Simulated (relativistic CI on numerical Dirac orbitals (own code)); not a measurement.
**What each ingredient does to the levels of Pa⁸⁸⁺**

Base calculation: Dirac-Coulomb-Breit CI, KLI orbitals optimised for each configuration, model QED (radiative potential, 1s self-energy scaled to tabulated hydrogen-like ionisation energies), unscaled Slater integrals.

Configuration list (outside the closed core 1s2): 2s, 2p, 3s, 3p, 3d, 4s, 4p, 4d, 4f, 5s, 5p, 5d, 5f, 5g, 6s, 6p, 6d. Levels of other configurations are missing.

Variants: (1) one mean potential for all configurations. Shifts of the energy above 2s 2S_1/2, in eV, for the lowest level and the first level of each name with at least 55 % of one term (blank where a level changes its place among those of its configuration and J or its character, or is not in the variant):

```csv
Level,Base,Δ(1)
2s 2S_1/2,0.0,0.0
2p 2P°_1/2,279.9,+0.6
2p 2P°_3/2,4244.7,+0.4
3s 2S_1/2,18279.1,-0.4
3p 2P°_1/2,18351.8,-0.2
3p 2P°_3/2,19537.1,-0.2
3d 2D_3/2,19548.2,-0.5
3d 2D_5/2,19851.5,-0.5
4s 2S_1/2,24470.5,-0.5
4p 2P°_1/2,24499.2,-0.4
4p 2P°_3/2,24993.7,-0.4
4d 2D_3/2,24998.6,-0.5
4f 2F°_5/2,25127.6,-0.5
4d 2D_5/2,25127.7,-0.5
```

At this charge energies of transitions that change n are usually good to better than 1 %, and those within a shell (Δn = 0) to a few per cent.

Ionisation energy from the two ground configurations alone: base 31969.4 eV. The NIST ASD value (theoretical) is 31971.6 eV.

Cost: of two timed runs behind this, the shorter took 0.96 s of wall time and the longer 1.1 s, on one thread (processor not recorded).
